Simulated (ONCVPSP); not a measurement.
What the settings do to the ONCV potential of No

Base potential:

nobelium, optimised norm-conserving Vanderbilt (ONCV), made with ONCVPSP 4.0.1 (Wu-Cohen, scalar-relativistic). Core [Xe] 4f14, reference 5d10 5f14 6s2 6p6 7s1 (charge +1). Waves: 6s+7s: rc 1.90 bohr, ncon 4, nbas 8, qcut 5.5 1/bohr, 3 projectors, debl 3.1 Ha; 6p: rc 1.55 bohr, ncon 4, nbas 7, qcut 5 1/bohr, 1 projector; 5d: rc 1.20 bohr, ncon 4, nbas 9, qcut 10.3 1/bohr, 2 projectors, debl 0.8 Ha; 5f: rc 1.15 bohr, ncon 3, nbas 8, qcut 13.6 1/bohr, 2 projectors, debl 3.2 Ha. Local part: polynomial inside 0.90 bohr (lpopt 5, dvloc0 3 Ha). Core correction: none.

In the d channel the program set the typed energies aside and used -5.642, 0.250 Ha.

Cutoffs, loose and tight: the cutoffs (Ha) at which the residual kinetic energy of the hardest occupied pseudo-wave falls to 1 and 0.1 mHa per electron. They do not see the model core or the augmentation charge, which bear on the density cutoff. Test errors are all-electron minus pseudo excitation energies from the reference, over the configurations 5d10 5f14 6s2 6p6 7s2; 5d10 5f14 6s2 6p6 7s0; 5d10 5f13 6s2 6p6 7s0; 5d9 5f14 6s2 6p6 7s2. A dash means not determined; rows that change the core or the reference have their own tests.

A true bound ghost makes a file unfit for plane-wave use even where its test errors are small: the radial tests pick states by their node count and pass the ghost by.

| change | outcome | cutoff, loose | cutoff, tight | bound ghosts | GHOST(+) flags above zero | largest test error (meV) |
| --- | --- | --- | --- | --- | --- | --- |
| base | generated, projector energies reset by the program | 75 Ha | 191 Ha | s, p | none | -272 |
| p: qcut 3.2 | generated, projector energies reset by the program | 75 Ha | 191 Ha | s, p | none | -265 |
| f: ncon 4, nbas 9 | generated, projector energies reset by the program | 77 Ha | 191 Ha | s, p | none | -263 |
| local potential polynomial inside 0.95 bohr (lpopt 5, dvloc0 0 Ha) | generated, projector energies reset by the program | 75 Ha | 191 Ha | s, p | none | -278 |
| s: qcut 6.3; p: qcut 5.8; d: qcut 11.9; f: qcut 15.7 | generated, projector energies reset by the program | 87 Ha | 98 Ha | s, p | none | -335 |
| functional PBE | generated, projector energies reset by the program | 75 Ha | 191 Ha | s, p | none | -275 |
| all radii scaled by about 1.03 (s 1.96, p 1.60, d 1.24, f 1.20 bohr); local potential polynomial inside 0.94 bohr (lpopt 5, dvloc0 3 Ha) | generated, projector energies reset by the program | 73 Ha | 148 Ha | s, p | d | -271 |
| s: rc 1.92 | generated, projector energies reset by the program | 75 Ha | 191 Ha | s, p | none | -271 |
| d: rc 1.06 | generated, projector energies reset by the program | 84 Ha | 260 Ha | s, p | none | -324 |

Cost: 8 timed runs behind this took 6.2 to 6.9 s of wall time each (median 6.7 s), on one thread (processor not recorded).
